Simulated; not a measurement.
At(CH3)2(OH) in a box, plane waves

DFT PBE, spin-orbit coupling, plane waves, PAW, molecule in a box. The geometry was relaxed with Gaussian bases (r2SCAN; At def2-SVP with ECP60, C def2-SVP, H def2-SVP, O def2-SVP).

```yaml
crystal:
  lattice:
    - [13.46, 0.0, 0.0]
    - [0.0, 14.02, 0.0]
    - [0.0, 0.0, 11.06]
  atoms:
    - { symbol: At, position: [0.45294131, 0.47922539, 0.49988698] }
    - { symbol: C, position: [0.62143388, 0.53119116, 0.48832188] }
    - { symbol: H, position: [0.62854755, 0.57532668, 0.40687161] }
    - { symbol: H, position: [0.63802229, 0.57059629, 0.57150271] }
    - { symbol: H, position: [0.6656107, 0.46563338, 0.48138517] }
    - { symbol: C, position: [0.41554978, 0.64529458, 0.48832369] }
    - { symbol: H, position: [0.45180163, 0.67328103, 0.40687251] }
    - { symbol: H, position: [0.33432392, 0.6492368, 0.48138698] }
    - { symbol: H, position: [0.44279718, 0.67879244, 0.57150362] }
    - { symbol: O, position: [0.36805126, 0.33804565, 0.50893671] }
    - { symbol: H, position: [0.35778455, 0.32097004, 0.5930443] }
basis:
  ecutwfc: 600
  ecutrho_ratio: 5
kpoints:
  mp_grid: { grid: [1, 1, 1] }
hamiltonian:
  xc: pbe
scf:
  occupations: { method: gaussian, width: 0.01 }
output:
  forces: true
  eigenvalues: true
  populations: true
  write_density: true
  write_potential: true
  elf: true
  volumetric_format: npy
magnetization:
  noncollinear: true
  spin_orbit: true
```

Command:
```sh
dft run input.yaml --threads 2 --pin off --max-ram 5120MiB --backend cpu --events-out ev --progress --plain --runs-dir out
```
It took 120 s on 2 threads of Arm Neoverse V2 (shared host), peak memory 4.6 GiB.

Task: How does the SCF go?

Result: 
```
SCF iter   1: F=—  HF=-18960.599664 eV  |F-HF|=—  |Δ(HF+E_count)|=         —  Δρ=3.25e-2
preconditioner: auto → Resta (q_TF=auto, 1.445 Å⁻¹)  ε∞=1.1  [insulator: Δε(μ)=2.761 eV  Ē_g=11.370 eV  σ=0.010 eV  W_gap=1.00  n_
spin=Noncollinear: Resta preconditioning applied to the charge; magnetization (m_x, m_y, m_z) channels mix plain (no charge-respon
iter 2 solved again at ethr=5.45e-3 eV; its pass at ethr=6.78e-2 eV (dr2=2.51e0 eV) is discarded
SCF iter   2: F=—  HF=-18952.196442 eV  |F-HF|=—  |Δ(HF+E_count)|=    8.40e0  Δρ=1.32e-2
...
SCF iter   8: F=—  HF=-18951.369473 eV  |F-HF|=—  |Δ(HF+E_count)|=   9.29e-5  Δρ=6.83e-5
SCF iter   9: F=—  HF=-18951.369462 eV  |F-HF|=—  |Δ(HF+E_count)|=   1.05e-5  Δρ=4.66e-5
SCF iter  10: F=—  HF=-18951.369453 eV  |F-HF|=—  |Δ(HF+E_count)|=   9.21e-6  Δρ=2.36e-5
SCF iter  11: F=—  HF=-18951.369451 eV  |F-HF|=—  |Δ(HF+E_count)|=   2.11e-6  Δρ=5.96e-6
SCF iter  12: F=-18951.369451 eV  HF=-18951.369451 eV  |F-HF|=3.05e-8  |Δ(HF+E_count)|=   2.45e-8  Δρ=1.54e-6
```

Task: Which levels lie next to the highest filled one (eV, counted from it)?

Result: Filled: -3.78, -3.78, -2.76, -2.76, -1.21, -1.21, -0.52, -0.52, 0.00, 0.00. Empty: 2.32, 2.32, 4.03, 4.03, 4.22, 4.22, 5.26, 5.26.

Task: What forces are left at this geometry, relaxed with Gaussian bases (eV/Å)?

Result: 
```
At   0.14  0.24 -0.02
C    0.23 -0.07 -0.04
H   -0.04 -0.08  0.13
H   -0.05 -0.05 -0.11
H   -0.06  0.12  0.02
C   -0.17  0.16 -0.03
H   -0.05 -0.08  0.13
H    0.13  0.01  0.02
H   -0.02 -0.07 -0.11
O   -0.06 -0.10 -0.07
H   -0.05 -0.09  0.09
```

The highest of the empty levels listed lie near the vacuum level and may be states of the box.

The forces come from the other functional as well as from the basis.

No frequency check is given that shows the relaxed geometry to be a minimum.
